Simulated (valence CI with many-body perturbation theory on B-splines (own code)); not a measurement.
Values are calculated unless marked as measured or tabulated.
Ladder of approximations for Lv83+

Method: configuration interaction combined with many-body perturbation theory (CI+MBPT): five valence electrons over a frozen Dirac-Fock core [Ar] 3d10, radial functions for each j: 9 s, 9 p, 8 d, 6 f, 3 g, 1 h, with the one-electron correlation potential Σ1 (screened to all orders), the two-electron term Σ2, the three-electron term Σ3, Breit, model QED; selected single and double excitations, second order for the rest (own B-spline code, finite nucleus).

The last digits are not significant, and no measured levels were compared; by estimate large intervals hold to a few tenths of a per cent, small ones and those within an open d or f shell to about a per cent. Among the levels kept, up to 620 cm⁻¹ of a level comes from second order outside the variational space, and about a tenth of that is noise between levels of different J, which matters for small intervals. The start configuration was taken from a lighter ion of the sequence.

Each rung adds one term. CI alone is the Dirac-Coulomb CI over the frozen core; QED comes last and gives the full result, which names the levels. Energies are above (4s^2 4p1/2^2 4p3/2) J=3/2 on the same rung, in × 10³ cm⁻¹.

Levels are named by their leading jj configuration (3d3/2^4 stands for four electrons in 3d with j = 3/2), which in mixed levels can hold well under half, so a name can repeat and another be missing. Letters in brackets count levels of one name in rising energy.

```
                             Level  CI alone
        (4s^2 4p1/2^2 4d3/2) J=3/2    2570.2
        (4s^2 4p1/2^2 4d5/2) J=5/2    4342.4
        (4s^2 4p1/2^2 4f5/2) J=5/2    7045.6
        (4s^2 4p1/2^2 4f7/2) J=7/2    7625.6
        (4s^2 4p1/2 4p3/2^2) J=3/2    9490.1
        (4s^2 4p1/2 4p3/2^2) J=5/2    9564.8
        (4s^2 4p1/2 4p3/2^2) J=1/2    9669.1
        (4s 4p1/2^2 4p3/2^2) J=5/2     11284
        (4s 4p1/2^2 4p3/2^2) J=1/2     11517
        (4s 4p1/2^2 4p3/2^2) J=3/2     11533
(4s^2 4p1/2 4p3/2 4d3/2) J=5/2 [a]     12039
(4s^2 4p1/2 4p3/2 4d3/2) J=3/2 [a]     12055
(4s^2 4p1/2 4p3/2 4d3/2) J=1/2 [a]     12054
    (4s^2 4p1/2 4p3/2 4d3/2) J=7/2     12123
(4s^2 4p1/2 4p3/2 4d3/2) J=5/2 [b]     12358
(4s^2 4p1/2 4p3/2 4d3/2) J=3/2 [b]     12394
```

Q: What do these energies become with core correlation, Breit and QED?

A: (4s^2 4p1/2^2 4d3/2) J=3/2 2543.7 (-26.47); (4s^2 4p1/2^2 4d5/2) J=5/2 4292.2 (-50.19); (4s^2 4p1/2^2 4f5/2) J=5/2 6977.6 (-67.98); (4s^2 4p1/2^2 4f7/2) J=7/2 7546.0 (-79.67); (4s^2 4p1/2 4p3/2^2) J=3/2 9403.2 (-86.88); (4s^2 4p1/2 4p3/2^2) J=5/2 9474.3 (-90.53); (4s^2 4p1/2 4p3/2^2) J=1/2 9581.2 (-87.95); (4s 4p1/2^2 4p3/2^2) J=5/2 11198 (-86.16); (4s 4p1/2^2 4p3/2^2) J=1/2 11429 (-87.80); (4s 4p1/2^2 4p3/2^2) J=3/2 11440 (-93.06); (4s^2 4p1/2 4p3/2 4d3/2) J=5/2 [a] 11922 (-116.20); (4s^2 4p1/2 4p3/2 4d3/2) J=3/2 [a] 11940 (-115.51); (4s^2 4p1/2 4p3/2 4d3/2) J=1/2 [a] 11942 (-112.88); (4s^2 4p1/2 4p3/2 4d3/2) J=7/2 12004 (-119.83); (4s^2 4p1/2 4p3/2 4d3/2) J=5/2 [b] 12231 (-126.89); (4s^2 4p1/2 4p3/2 4d3/2) J=3/2 [b] 12266 (-128.33).

Q: How does the ionisation energy move along the ladder, and which term matters most?

A: CI alone 7250.8, + Σ1 7252.6, + Σ2 7253.6, + Σ3 7253.1, + Breit 7245.4, + QED 7243.3 eV. The largest step is Breit, -7.7 eV.

The calculation behind this needed 3.7 min (wall time) on one thread of Intel Xeon 6975P-C (Granite Rapids). The host was shared with other jobs, which can slow a run.
